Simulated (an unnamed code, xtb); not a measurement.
One start, two levels: C3H2S3 (intended: SMILES S=c1sccs1), all coordinates scaled by 1.40.

```xyz
8

S      0.0838     3.6539    -2.0949
C      0.0439     1.9172    -1.0992
S      1.7598     0.3068    -1.0496
C      0.8698    -1.4124     0.3601
C     -0.9249    -0.9934     1.0193
S     -1.7271     1.1209     0.2310
H      1.6135    -2.6855     0.7048
H     -1.7188    -1.9075     1.9286
```
Charge 0, spin multiplicity 1.

With GFN2-xTB in xtb the first stationary point (minimum) lies 1703.5 kJ/mol below the start; the intended bonds are there; point group C2v.

Question: What does B3LYP (VWN5)-D3(BJ)/def2-TZVP, restricted in the unnamed code give from the same start?

Answer: The same connectivity: the first stationary point (minimum) lies 1630.6 kJ/mol below the start; the intended bonds are there; point group C2v.
Distances (Å): S1–C2 1.637, C2–S3 1.752, C2–S6 1.752, S3–C4 1.735, C4–C5 1.339, C4–H7 1.080, C5–S6 1.735, C5–H8 1.080; angles (°): S1–C2–S3 124.2, S1–C2–S6 124.2, S3–C2–S6 111.5, C2–S3–C4 97.6, S3–C4–C5 116.7, S3–C4–H7 118.4, C5–C4–H7 124.9, C4–C5–S6 116.7, C4–C5–H8 124.9, S6–C5–H8 118.4, C2–S6–C5 97.6.  Bonds are judged by distance (1.2 times the sum of covalent radii, 1.32 for bridging hydrogen, 1.5 where pieces are held stiffly; atoms across a flat four-ring of two O, N, S or halogen bridges, and doubly bridged s-block atoms, are not joined).
